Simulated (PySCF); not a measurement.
**Radial density of Rf⁶³⁺ (rutherfordium, charge +63)**

BHandHLYP, [Kr] 4d5, high-spin 6S determinant. Computed with PySCF 2.14 in an uncontracted even-tempered set (18 s from 10 bohr⁻², ratio 2.5; 14 p from 13 bohr⁻², ratio 2.5; 8 d from 13 bohr⁻², ratio 2.5; 4 f from 58 bohr⁻², ratio 2.7; 3 g from 87 bohr⁻², ratio 2.7), with scalar relativity by spin-free X2C-1e.

```csv
r (bohr),4πr²ρ (e/bohr),4πr²(ρα − ρβ)
0.0108,142.9,0.0164
0.0181,147.5,0.2018
0.0304,208.6,1.6328
0.0512,172.6,7.3397
0.0861,187.1,9.7754
0.145,118.6,0.4091
0.244,77.60,25.4882
0.410,12.98,5.2085
0.690,0.04113,0.0231
```

Densities and radii are taken from the X2C orbitals without a picture-change correction, which distorts them close to the nucleus.

Spin-orbit coupling, which splits the p, d and f shells strongly at this Z, is absent. Spin-orbit coupling is strong in this species (close to jj coupling), so the high-spin LS determinant is a model state, not a physical level.
